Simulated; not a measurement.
Consider the redistribution: `NP[TeH]` + `OC(F)S[SiH3]` → `NPS[SiH3]` + `OC(F)[TeH]`.

Gas-phase electronic energies from the program, PBE0-D4/def2-TZVP geometries. CBS: MP2 limit from def2 TZ/QZ plus the TZ coupled-cluster correction, frozen cores. DFT in def2-TZVPP. B3LYP here is the variant with VWN-RPA as its local correlation; programs differ in this. HSE06 is defined as in plane-wave codes. def2 core potentials past Kr. For Te outer-core shells are correlated without core-valence functions, which leaves a few kJ/mol of doubt a bond. Each species was taken in one conformer, which may not be the lowest.

| level | ΔE (kJ/mol) | difference from CCSD(T)/CBS |
| --- | --- | --- |
| PBE-D4 | 11.2 | 0.4 |
| revPBE-D4 | 10.1 | -0.7 |
| B3LYP-D4 | 11.3 | 0.5 |
| BHLYP-D4 | 14.3 | 3.5 |
| B2PLYP | 11.3 | 0.5 |
| HSE06 | 14.2 | 3.4 |
| BHLYP | 15.1 | 4.3 |
| CAM-B3LYP | 13.0 | 2.2 |
| LC-ωPBE | 13.1 | 2.3 |
| CCSD(T)/def2-TZVPP | 10.4 | -0.4 |
| CCSD(T)/CBS | 10.8 | 0 |

**Question.** What do rigid-rotor, harmonic-oscillator terms from PBE0-D4/def2-TZVP frequencies (298.15 K, 1 bar) make of the CCSD(T)/CBS value? (Best estimate.)

**Answer.** The calculation gave: ΔZPE = -0.8 kJ/mol, ΔH = +10.6 kJ/mol, ΔS = 8 J/(mol·K), ΔG = +8.2 kJ/mol.

Largest T1 diagnostic among the species: 0.013.

At CCSD(T), def2-SVP lies +14.3 kJ/mol from the extrapolated value and def2-TZVPP −0.4 kJ/mol. From BLYP to BHLYP (50 % exact exchange), in def2-TZVPP and without D4, ΔE moves by +5.1 kJ/mol.

CCSD(T)/CBS has its own doubt, a few kJ/mol and more with outer-core shells, so smaller differences from it don't rank the levels.

Wall times of runs on species here (7 to 10 atoms): revPBE-D4/def2-TZVPP single point (4 runs), 1.4 to 3.2 s each; PBE0-D4/def2-TZVPP single point (4 runs), 2 to 4.7 s each; B3LYP-D4/def2-TZVPP single point (4 runs), 2.4 to 7.5 s each; CCSD(T)/def2-TZVPP single point (4 runs), 76 s to 4.5 min each. They ran on 2 to 4 threads of various AMD EPYC, Arm Neoverse and Intel Xeon processors. The hosts were shared, so the times are rough. The program was a development build.
